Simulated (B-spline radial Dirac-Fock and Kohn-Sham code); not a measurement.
# Kohn-Sham estimates against Dirac-Fock for the levels of Md

System: atomic mendelevium, configuration [Rn] 5f12 6d1 7s2 (not the ground configuration).

The density-functional columns are spherical, spin-unpolarised Dirac-Kohn-Sham results without Breit or QED terms: −ε is minus the orbital energy of the initial state and ΔSCF the difference of two total energies. The reference in the last column comes from Dirac-Fock ΔSCF + Breit + QED. All numbers are from a radial atomic solver, in eV; a selection of levels is shown. For the 1s level of heavy atoms much of the gap between ΔSCF and the reference is the Breit and QED part, -1027.9 eV here; for other levels the error of the functional can be larger.

| level | LDA −ε | LDA ΔSCF | Dirac-Fock |
| --- | --- | --- | --- |
| K (1s) | 145665.8 | 146569.2 | 145531.9 |
| L1 (2s) | 28227.5 | 28401.7 | 28407.7 |
| L2 (2p1/2) | 27362.8 | 27596.4 | 27448.4 |
| L3 (2p3/2) | 21211.1 | 21378.5 | 21366.0 |
| M1 (3s) | 7332.7 | 7383.1 | 7457.4 |
| M2 (3p1/2) | 6925.0 | 6980.7 | 7019.8 |
| M3 (3p3/2) | 5473.5 | 5518.4 | 5573.4 |
| M4 (3d3/2) | 4828.6 | 4884.0 | 4902.4 |
| M5 (3d5/2) | 4551.6 | 4603.8 | 4629.7 |
| N1 (4s) | 1966.5 | 1987.0 | 2040.9 |
| N2 (4p1/2) | 1775.2 | 1796.0 | 1837.1 |
| N3 (4p3/2) | 1379.2 | 1397.0 | 1439.5 |
| N4 (4d3/2) | 1076.3 | 1094.6 | 1120.7 |
| N5 (4d5/2) | 1006.4 | 1023.9 | 1050.5 |
| O1 (5s) | 457.4 | 466.8 | 486.1 |
| O2 (5p1/2) | 377.4 | 386.6 | 400.0 |
| O3 (5p3/2) | 273.2 | 281.5 | 298.0 |
| O4 (5d3/2) | 155.9 | 163.7 | 170.6 |
| O5 (5d5/2) | 140.5 | 148.1 | 155.3 |
| O6,7 (5f) | 10.27 | 16.53 | 13.66 |
| P1 (6s) | 65.93 | 71.72 | 74.73 |
| P2 (6p1/2) | 41.69 | 47.15 | 46.46 |
| P3 (6p3/2) | 25.33 | 30.20 | 29.47 |
| P4,5 (6d) | 1.74 | 5.00 | 3.85 |
| Q1 (7s) | 5.14 | 7.96 | 6.09 |

Values without a named source are computed, but for edge energies of neutral atoms, which are taken from tables.
